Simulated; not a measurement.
`C/[C]([AlH2])=C\F` + `FB([SiH3])Br` → `F[B]([AlH2])[SiH3]` + `C/C(Br)=C\F`  (formal exchange of groups at the Al–C bond)

Gas-phase electronic energies from the program, PBE0-D4/def2-TZVP geometries. CCSD(T)/CBS is the MP2 limit (def2-TZVPP, def2-QZVPP) plus CCSD(T) − MP2 in def2-TZVPP, frozen cores. Double bonds are as drawn, so ΔE can hold a change between cis and trans. Functionals use def2-TZVPP. B3LYP here is the variant with VWN-RPA as its local correlation; programs differ in this. For Br outer-core shells are correlated without core-valence functions, which leaves a few kJ/mol of doubt a bond. Scalar relativity is left out up to krypton.

| level | ΔE (kJ/mol) |
| --- | --- |
| PBE0-D4 | 201.0 |
| ωB97M-V | 210.2 |
| B2PLYP | 208.8 |
| B3LYP | 201.9 |
| CCSD/def2-TZVPP | 205.2 |
| CCSD(T)/def2-TZVPP | 205.7 |
| MP2/def2-QZVPP | 219.2 |
| MP2/CBS(def2) | 220.2 |

Q: What does CCSD(T)/CBS give? (Best estimate.)

A: The calculation gave: +208.0 kJ/mol. The listed levels differ from it by -7.0, 2.2, 0.8, -6.1, -2.8, -2.3, 11.2, 12.2 kJ/mol.

Largest T1 diagnostic among the species: 0.015.

From PBE to PBE0 (25 % exact exchange), in def2-TZVPP and without D4, ΔE moves by +5.9 kJ/mol.

CCSD(T)/CBS has its own doubt, a few kJ/mol and more with outer-core shells, so smaller differences from it don't rank the levels.

Wall times of runs on species here (7 to 11 atoms): PBE0-D4/def2-TZVPP single point (4 runs), 1.9 to 3.4 s each; PBE0-D4/def2-TZVP vibrational analysis (3 runs), 72 s to 2.5 min each. They ran on 2 to 4 threads of Arm Neoverse V1 or Intel Xeon 6975P-C (where recorded). Some hosts were shared, so the times are rough. The program was a development build.
